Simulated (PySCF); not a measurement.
Atoms are numbered as in `[CH2:1]=[CH:2][SiH2:3][n:4]1[cH:5][cH:6][c:7]([F:8])[cH:9]1` (H(Xn): hydrogen on atom n). Ha(C1) is cis to Si3; Hb(C1) is trans to Si3.

Geometry: PBE0-D3(BJ)/def2-SVP; GIAO absolute shieldings from PySCF 2.14, gas phase, non-relativistic, averaged over equivalent atoms.

At PBE0/pcSseg-1 (200 basis functions, 33 s wall time on 1 thread of an Arm Neoverse V2, shared host):
```
 atoms  σ (ppm)
    C7     21.0
    C1     35.4
    C2     47.1
    C5     57.2
    C9     73.6
    C6     77.8
   Si3    378.8
    N4    106.7
    F8    343.0
 H(C5)    24.73
 H(C9)    24.75
Hb(C1)    24.78
 H(C6)    25.00
 H(C2)    25.17
Ha(C1)    25.45
H(Si3)    26.03
```

Problem. Estimate the result of repeating the calculation with CAM-B3LYP/pcSseg-1.

Solution. 
```tsv
atoms	σ at CAM-B3LYP/pcSseg-1	change
C7	14.6	-6.4
C1	31.4	-4.0
C2	41.8	-5.3
C5	51.2	-6.0
C9	68.2	-5.4
C6	73.0	-4.8
Si3	372.1	-6.7
N4	103.7	-3.0
F8	349.9	+6.9
H(C5)	24.79	+0.06
H(C9)	24.79	+0.04
Hb(C1)	24.94	+0.16
H(C6)	25.07	+0.07
H(C2)	25.30	+0.13
Ha(C1)	25.59	+0.14
H(Si3)	26.25	+0.22
```

The largest change is at F8 (aryl fluorine). Cost: 200 basis functions, 42 s wall time on 1 thread of an Arm Neoverse V2, shared host. The order of the carbon signals is the same at both levels.
